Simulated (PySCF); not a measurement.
Members of one series of related molecules.

All values: PBE0/pcSseg-1 (PySCF) at GFN2-xTB geometries, gas phase, one conformer each.

**Question.** Rank by the highest Hirshfeld charge on any atom, highest value first.
A. `CN([SiH3])[SiH2]/N=C\C(F)F`
B. `CN([SiH3])[SiH2]/N=C\C(N)=O`
C. `CN([SiH3])[SiH2]/N=C/CC#N`

**Answer.** C (+0.394 e), A (+0.383 e), B (+0.356 e).

All values together:

```tsv
SMILES	change	formula	μ (D)	HOMO (eV)	LUMO (eV)	lowest IAO charge (e)	highest IAO charge (e)	lowest Hirshfeld charge (e)	highest Hirshfeld charge (e)
C=N[SiH2]N(C)[SiH3]	parent	C2H10N2Si2	1.32	-6.75	-0.88	-0.781 (N)	+1.007 (Si)	-0.265 (N)	+0.388 (Si)
CN([SiH3])[SiH2]/N=C/CC#N	H on C replaced by CH2CN	C4H11N3Si2	3.42	-7.08	-1.25	-0.771 (N)	+0.999 (Si)	-0.261 (N)	+0.394 (Si)
CN([SiH3])[SiH2]/N=C\C(F)F	H on C replaced by CHF2	C3H10F2N2Si2	1.55	-6.96	-1.55	-0.785 (N)	+0.993 (Si)	-0.267 (N)	+0.383 (Si)
C/N=C/C=N/[SiH2]N(C)[SiH3]	H on C replaced by CH=NMe	C4H13N3Si2	1.81	-6.79	-1.85	-0.772 (N)	+0.998 (Si)	-0.261 (N)	+0.388 (Si)
CC(=O)/C=N/[SiH2]N(C)[SiH3]	H on C replaced by COCH3	C4H12N2OSi2	2.10	-6.94	-2.30	-0.772 (N)	+1.000 (Si)	-0.261 (N)	+0.395 (Si)
C=N/C=N/[SiH2]N(C)[SiH3]	H on C replaced by N=CH2	C3H11N3Si2	2.42	-6.56	-1.28	-0.788 (N)	+1.014 (Si)	-0.267 (N)	+0.378 (Si)
C/C=N\[SiH2]N(C)[SiH3]	H on C replaced by CH3	C3H12N2Si2	2.10	-6.65	-0.52	-0.771 (N)	+0.976 (Si)	-0.261 (N)	+0.379 (Si)
CN([SiH3])[SiH2]/N=C\C(N)=O	H on C replaced by CONH2	C3H11N3OSi2	5.10	-6.22	-2.02	-0.794 (N)	+0.991 (Si)	-0.273 (N)	+0.356 (Si)
C=CC/C=N\[SiH2]N(C)[SiH3]	H on C replaced by allyl	C5H14N2Si2	1.65	-6.69	-0.97	-0.785 (N)	+0.988 (Si)	-0.267 (N)	+0.379 (Si)
```

Conformers: `[CH2:1]=[N:2][SiH2:3][N:4]([CH3:5])[SiH3:6]` with C1–N2–Si3–N4 134°, N2–Si3–N4–C5 163°; `[CH3:1][N:2]([SiH3:3])[SiH2:4]/[N:5]=[CH:6]/[CH2:7][C:8]#[N:9]` with C1–N2–Si4–N5 46°, N2–Si4–N5–C6 129°, N5–C6–C7–C8 -121°; `[CH3:1][N:2]([SiH3:3])[SiH2:4]/[N:5]=[CH:6]\[CH:7]([F:8])[F:9]` with C1–N2–Si4–N5 -166°, N2–Si4–N5–C6 -122°, N5–C6–C7–F8 -179°; `[CH3:1]/[N:2]=[CH:3]/[CH:4]=[N:5]/[SiH2:6][N:7]([CH3:8])[SiH3:9]` with N2–C3–C4–N5 179°, C4–N5–Si6–N7 126°, N5–Si6–N7–C8 40°; `[CH3:1][C:2](=[O:3])/[CH:4]=[N:5]/[SiH2:6][N:7]([CH3:8])[SiH3:9]` with C1–C2–C4–N5 -18°, C4–N5–Si6–N7 122°, N5–Si6–N7–C8 36°; `[CH2:1]=[N:2]/[CH:3]=[N:4]/[SiH2:5][N:6]([CH3:7])[SiH3:8]` with C1–N2–C3–N4 -72°, C3–N4–Si5–N6 126°, N4–Si5–N6–C7 167°; `[CH3:1]/[CH:2]=[N:3]\[SiH2:4][N:5]([CH3:6])[SiH3:7]` with C2–N3–Si4–N5 134°, N3–Si4–N5–C6 43°; `[CH3:1][N:2]([SiH3:3])[SiH2:4]/[N:5]=[CH:6]\[C:7]([NH2:8])=[O:9]` with C1–N2–Si4–N5 -173°, N2–Si4–N5–C6 178°, N5–C6–C7–N8 180°, C6–C7–N8–H 180° and 0°; `[CH2:1]=[CH:2][CH2:3]/[CH:4]=[N:5]\[SiH2:6][N:7]([CH3:8])[SiH3:9]` with C1–C2–C3–C4 110°, C2–C3–C4–N5 90°, C4–N5–Si6–N7 114°, N5–Si6–N7–C8 158°.

**Question.** Give the shifts from the parent, `C=N[SiH2]N(C)[SiH3]`.

**Answer.** 
```csv
SMILES,change in μ (D),change in HOMO (eV),change in LUMO (eV)
CN([SiH3])[SiH2]/N=C/CC#N,+2.10,-0.33,-0.37
CN([SiH3])[SiH2]/N=C\C(F)F,+0.23,-0.21,-0.67
C/N=C/C=N/[SiH2]N(C)[SiH3],+0.49,-0.04,-0.97
CC(=O)/C=N/[SiH2]N(C)[SiH3],+0.78,-0.19,-1.42
C=N/C=N/[SiH2]N(C)[SiH3],+1.10,+0.19,-0.40
C/C=N\[SiH2]N(C)[SiH3],+0.78,+0.10,+0.36
CN([SiH3])[SiH2]/N=C\C(N)=O,+3.78,+0.53,-1.14
C=CC/C=N\[SiH2]N(C)[SiH3],+0.33,+0.06,-0.09
```

Run times: 9 timed runs behind this (PBE0/pcSseg-1 NMR shielding; inputs of 16 to 23 atoms) took 40 s to 2.1 min of wall time each (median 1.7 min), on one thread of Arm Neoverse N1. The hosts were shared, so the times are rough.
